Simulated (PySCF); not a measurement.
An unknown gives this computed stick spectrum. The calculation used PySCF, TDDFT wB97X-D/def2-SVPD, vertical, gas phase, core orbitals frozen in the response. Geometries: GFN2-xTB, one conformer each.

```json
{"state": "S1", "E (eV)": "3.58", "λ (nm)": "346.4", "f": "0.0038"}
{"state": "S2", "E (eV)": "3.81", "λ (nm)": "325.0", "f": "0.0003"}
{"state": "S3", "E (eV)": "5.20", "λ (nm)": "238.4", "f": "0.099"}
{"state": "S4", "E (eV)": "5.31", "λ (nm)": "233.7", "f": "0.0000"}
{"state": "S5", "E (eV)": "5.39", "λ (nm)": "229.9", "f": "0.319"}
{"state": "S6", "E (eV)": "6.16", "λ (nm)": "201.3", "f": "0.0000"}
{"state": "S7", "E (eV)": "6.44", "λ (nm)": "192.7", "f": "0.0016"}
{"state": "S8", "E (eV)": "6.50", "λ (nm)": "190.8", "f": "0.0010"}
```

Orbital energies (eV): HOMO-3 -10.83, HOMO-2 -9.82, HOMO-1 -9.00, HOMO -8.52, LUMO 0.22, LUMO+1 0.37, LUMO+2 2.15.

Question: Which candidate is it? All have the formula C7H6N2.
A. `c1nnc(C#CC)cc1`
B. `C(/C#N)=C/C=C=C/C=N/[H]`
C. `c1ccn2ccnc2c1`

Answer: A. Its S1, at 3.58 eV, is the lowest among the candidates; the nearest of the others has S1 at 4.45 eV. S1 is HOMO→LUMO+1 (57%), HOMO→LUMO (41%). Löwdin shares by element: HOMO nitrogen 76%, carbon 16% or more; LUMO carbon 46% or more, nitrogen 17% or more (atoms not listed hold the other 37%). At the same level the other candidates give, for their lowest levels:
- `c1ccn2ccnc2c1`: 4.45 eV (f 0.074); 5.07 eV (f 0.012); 5.96 eV (f 0.000); 6.19 eV (f 0.634); 6.26 eV (f 0.004); T1 3.22 eV; HOMO -7.90, LUMO 0.60 eV
- `[H]/N=C/C=C=C/C=C\C#N`: 4.77 eV (f 0.001); 5.01 eV (f 0.000); 5.17 eV (f 1.023); 5.29 eV (f 0.005); 6.25 eV (f 0.279); T1 3.00 eV; HOMO -9.27, LUMO -0.56 eV
Triplets come from the Tamm–Dancoff approximation.

Run times: 3 timed runs behind this (TDDFT wB97X-D/def2-SVPD; inputs of 15 atoms) took 65 s to 2.2 min of wall time each, on one thread of Arm Neoverse V1 or Intel Xeon at 2.5 GHz (where recorded). Some hosts were shared with other jobs.
